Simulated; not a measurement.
Lu4+, configuration [Kr] 4d10 4f13 5s1 5p6 6s1 (not the ground configuration). Method: scalar-relativistic Kohn-Sham, LDA (Slater exchange, Perdew-Wang correlation), spin-polarised, spherical densities, point nucleus; open shells are filled with parallel spins first (spin-orbit coupling, left out, can overturn this in heavy ions); computed with a radial shooting solver on a logarithmic mesh with Libxc functionals.

Radial electron density D(r) = 4 pi r^2 rho(r):

```
   r/bohr * D(r) (the largest magnitude, 129, reaches the edge; | marks zero)
0.0007083 | *
 0.000818 | *
0.0009523 |  *
   0.0011 |  *
  0.00128 |   *
 0.001479 |    *
 0.001721 |     *
 0.001988 |       *
 0.002314 |        *
 0.002673 |           *
 0.003112 |             *
 0.003594 |                *
 0.004183 |                   *
 0.004831 |                      *
 0.005624 |                          *
 0.006496 |                              *
 0.007562 |                                 *
 0.008733 |                                    *
  0.01017 |                                      *
  0.01174 |                                        *
  0.01367 |                                        *
  0.01579 |                                       *
  0.01838 |                                      *
  0.02122 |                                    *
  0.02471 |                                   *
  0.02853 |                                    *
  0.03322 |                                       *
  0.03836 |                                           *
  0.04466 |                                                *
  0.05158 |                                                    *
  0.06005 |                                                      *
  0.06935 |                                                    *
  0.08073 |                                               *
  0.09324 |                                           *
   0.1085 |                                         *
   0.1254 |                                           *
   0.1459 |                                               *
   0.1685 |                                                 *
   0.1962 |                                             *
   0.2266 |                                    *
   0.2638 |                           *
   0.3046 |                       *
   0.3546 |                        *
   0.4096 |                           *
   0.4768 |                           *
   0.5507 |                        *
   0.6411 |                 *
   0.7404 |            *
   0.8619 |        *
   0.9954 |      *
    1.159 |    *
    1.338 |   *
    1.558 | *
    1.799 |*
    2.095 |*
    2.419 *
    2.816 *
    3.252 *
    3.786 *
    4.373 *
     5.09 *
    5.879 *
    6.844 *
```

D(r) has 4 maxima, at r = 0.0131, 0.0596, 0.166, 0.447 bohr, and minima at 0.0253, 0.108, 0.315 bohr, inside which lie 1.92, 11.07, 29.70 electrons.

The calculation behind this took 0.4 s on one thread (processor not recorded).
